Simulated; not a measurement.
The mendelevium ion Md2+, configuration [Rn] 5f13 (the NIST ground configuration).

Calculated with a radial shooting solver on a logarithmic mesh with Libxc functionals: Dirac Kohn-Sham, LDA (Slater exchange, Perdew-Wang correlation), spin-unpolarised, spherical densities, point nucleus; open shells fill j = l - 1/2 first.

Energy parts (Ry):
| part | energy |
|---|---|
| total | -71679.6907 |
| kinetic | 93682.9630 |
| electron-nucleus | -190519.2562 |
| Hartree | 26266.2903 |
| exchange-correlation | -1109.6878 |

Orbitals (lengths in bohr, moments of r in powers of bohr; <r^-3> diverges for s and p1/2):
orbital,occ.,eigenvalue (Ry),<r^-3>,<r^2>,<1/r>
1s1/2,2,-10741.93,-,0.0001979,148.0
2s1/2,2,-2081.898,-,0.002870,38.24
2p1/2,2,-2012.455,-,0.001934,38.04
2p3/2,4,-1559.431,49840,0.003090,25.41
3s1/2,2,-541.1518,-,0.01869,13.70
3p1/2,2,-509.7897,-,0.01663,13.56
3p3/2,4,-402.8606,12890,0.02266,10.20
3d3/2,4,-355.4642,2317,0.01679,10.11
3d5/2,6,-335.1150,1678,0.01836,9.507
4s1/2,2,-145.6132,-,0.08513,5.867
4p1/2,2,-131.1584,-,0.08397,5.743
4p3/2,4,-101.9810,3578,0.1096,4.589
4d3/2,4,-79.72175,616.6,0.1064,4.420
4d5/2,6,-74.58423,432.7,0.1141,4.207
4f5/2,6,-45.21894,112.8,0.1026,3.973
4f7/2,8,-43.78291,104.1,0.1061,3.893
5s1/2,2,-34.38044,-,0.3455,2.671
5p1/2,2,-28.39287,-,0.3677,2.553
5p3/2,4,-20.72365,933.3,0.4816,2.107
5d3/2,4,-12.11566,138.2,0.5798,1.887
5d5/2,6,-10.99010,94.83,0.6267,1.800
6s1/2,2,-5.65659,-,1.692,1.101
6p1/2,2,-3.88214,-,2.119,0.9734
6p3/2,4,-2.72443,128.5,3.094,0.7782
5f5/2,6,-1.58231,13.17,1.389,1.269
5f7/2,7,-1.42399,11.65,1.513,1.224

The highest occupied level is 5f7/2 at -19.374 eV. Summed over all electrons, <r^2> = 52.07 bohr^2, which gives a Langevin (diamagnetic) susceptibility term of -41.2 x 10^-6 cm^3/mol. For comparison, the ionisation energy in NIST's Atomic Spectra Database is 24.3 eV (semi-empirical). In exact Kohn-Sham theory the highest level is minus the ionisation energy, but local and semilocal functionals leave it too shallow, through self-interaction and a potential that decays too fast; potentials with the right tail come closer.

Beside tabulated values, note that spin-unpolarised runs miss the spin-polarisation part of the exchange energy of open shells.

The calculation behind this took 0.18 s on one thread (processor not recorded).
